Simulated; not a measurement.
A nudged elastic band was laid between two geometries of F2H2Si + FH (7 atoms, charge 0, multiplicity 1).

All numbers below come from RKS PBE0-D4/def2-SVP.

```
movable images  : 5
climbing image  : yes
spring          : 5.0 eV/Å²
optimiser       : quadratic models (default)
start path      : through a guess of the saddle point
force threshold : 0.03 eV/Å
iteration limit : 60
end points      : relaxed
```

Initial state:

```xyz
7
Properties=species:S:1:pos:R:3
Si 0.340 0.095 -0.001
H 0.694 0.404 1.397
H 1.474 -0.327 -0.853
F -0.383 1.352 -0.694
F -0.728 -1.141 -0.013
F -2.206 0.174 1.637
H -2.079 -0.558 1.082
```

Final state:

```xyz
7
Properties=species:S:1:pos:R:3
Si -0.479 -0.010 -0.667
H 0.136 -0.011 3.260
H 0.869 -0.145 -0.107
F -0.588 1.288 -1.593
F -0.864 -1.285 -1.551
F -1.569 0.126 0.498
H -0.394 0.037 2.714
```

(1) What changes between the two ends?

(2) Give the energies along the band, and the barrier.

(3) What is the geometry of the highest image?

Answers

(1) Bonds broken: Si1–H2, F6–H7. Bonds formed: Si1–F6, H2–H7. F2H2Si + FH becomes F3HSi + H2.

(2) The run converged. The highest image is number 3 of 0 to 6, 1.29 eV above the first end and 2.34 eV above the last; the last end lies 1.05 eV below the first. Neighbouring images differ by up to 1.5 eV, so the band resolves the path poorly. A vibrational analysis at the climbing image gives one clearly imaginary mode, 1101i cm⁻¹: a first-order saddle point. The orbitals stay closed-shell, which can raise the energy where a bond breaks towards radicals; this wasn't checked here.

| image | path coordinate (Å) | energy (eV) | Si1–H2 (Å) | F6–H7 (Å) | Si1–F6 (Å) |
| --- | --- | --- | --- | --- | --- |
| 0 | 0.00 | 0.00 | 1.48 | 0.93 | 3.03 |
| 1 | 0.92 | 0.16 | 1.48 | 0.92 | 2.84 |
| 2 | 1.85 | 0.31 | 1.50 | 0.93 | 2.62 |
| 3 | 2.77 | 1.29 | 1.69 | 1.17 | 1.88 |
| 4 | 3.69 | -0.26 | 2.32 | 1.80 | 1.63 |
| 5 | 4.60 | -0.97 | 3.11 | 2.23 | 1.60 |
| 6 | 5.52 | -1.05 | 3.97 | 2.51 | 1.60 |

(3) 
```xyz
7
Properties=species:S:1:pos:R:3:forces:R:3
Si -0.231 -0.041 -0.025 0.00 0.00 0.00
H 0.183 0.068 1.614 0.00 0.00 0.00
H 1.217 -0.144 -0.321 0.00 0.00 0.00
F -0.647 1.301 -0.808 0.00 0.00 0.00
F -0.796 -1.432 -0.600 0.00 0.00 0.00
F -1.788 0.122 1.017 0.00 0.00 0.00
H -0.826 0.126 1.677 0.00 0.00 0.00
```

The run took 110 s on 1 thread of Arm Neoverse V2, with other jobs on the host, peak memory 0.16 GiB.
